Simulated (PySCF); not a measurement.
## Related systems: photoacid generator cation

All values: TDA PBE0/def2-SVP, gas phase, PySCF SCF with an in-house response code, fitting set def2-universal-JFIT up to Ne and JKFIT beyond, grid level 1 (kernel 0), vertical, one conformer each, geometries GFN2-xTB; core orbitals frozen in the response, virtual orbitals above 1.5 Eh left out. The lowest 6 singlets were sought, and the brightest is taken among them. The runs took 2 to 8 CPU minutes each on shared server CPUs.

Some members have dark charge-transfer states, which this functional places too low. The basis has no diffuse functions, so the polarisability comes out too low.

```
                                                      system       formula  HOMO-LUMO gap / eV  S1 / eV  f(S1)  polarisability / bohr³  T1 (TDA) / eV
                           N#Cc1ccccc1[S+](c1ccccc1)c1ccccc1   [C19H14NS]+                5.71     4.89  0.009                     212           3.71
                           Cc1cccc([S+](c2ccccc2)c2ccccc2)c1    [C19H17S]+                5.67     4.81  0.005                     211           3.95
                      CC(=O)c1cccc([S+](c2ccccc2)c2ccccc2)c1   [C20H17OS]+                4.99     3.57  0.000                     225           3.08
                      FC(F)(F)c1ccccc1[S+](c1ccccc1)c1ccccc1  [C19H14F3S]+                5.74     4.89  0.014                     207           3.90
                         N#Cc1ccc([S+](c2ccccc2)c2ccccc2)cc1   [C19H14NS]+                5.54     4.83  0.022                     217           3.59
                        [SiH3]c1ccccc1[S+](c1ccccc1)c1ccccc1  [C18H17SSi]+                5.83     4.97  0.015                     223           3.90
                            c1ccc([S+](c2ccccc2)c2ccccc2)cc1    [C18H15S]+                6.16     5.27  0.011                     197           4.07
CC(C)(C)c1ccc([S+](c2ccc(C(C)(C)C)cc2)c2ccc(C(C)(C)C)cc2)cc1    [C30H39S]+                5.85     5.02  0.185                     346           3.96
```

Hardware used for the timed run behind this: 2 threads of Arm Neoverse N1. The host was shared with other jobs.
